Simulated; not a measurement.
Input (RPA@PBE/def2-TZVPP):

Input:
```yaml
crystal:
  periodic: [false, false, false]
  atoms:
    - {symbol: Sr, position_ang: [0.18626027, -0.31630097, 0.11351357]}
    - {symbol: Cl, position_ang: [1.54378434, 0.76688219, -1.84975441]}
    - {symbol: Cl, position_ang: [-1.96013083, -0.05985650, 1.59601820]}
basis:
  gaussian:
    orbitals: def2-TZVPP
hamiltonian:
  xc: pbe
magnetization: {spin_polarized: false}
correlation: {method: rpa, electrons: outside_noble_gas}
```

Output:

```
Functional definition: PBE
integrals: 0.09 GiB planned
743 factors; integrals over basis functions are off by at most 1.2e-3 eV
mean field: 0.48 GiB planned
mean field evaluation 1: about -25873.4818 eV, gradient 3.1e1 eV
mean field evaluation 2: about -25873.4803 eV, gradient 3.1e1 eV
mean field evaluation 4: about -25876.1211 eV, gradient 8.0e0 eV
mean field evaluation 8: about -25876.2883 eV, gradient 4.8e-1 eV
mean field evaluation 16: about -25876.2891 eV, gradient 3.6e-5 eV
mean field evaluation 32: about -25875.1191 eV, gradient 1.7e1 eV
mean field -25876.28905373 eV, -950.9360831460 hartree, gradient 4.7e-6 eV, S^2 0.000000; 2 other end points of the search recorded, 0 dependent functions left out
14 core orbitals not correlated
reference -25838.33894920 eV, -949.5414425279 hartree; 8, 8 occupied and 102, 102 virtual orbitals, 743 factors
Total energy: -25856.29068994 eV, -950.2011568319 hartree
```
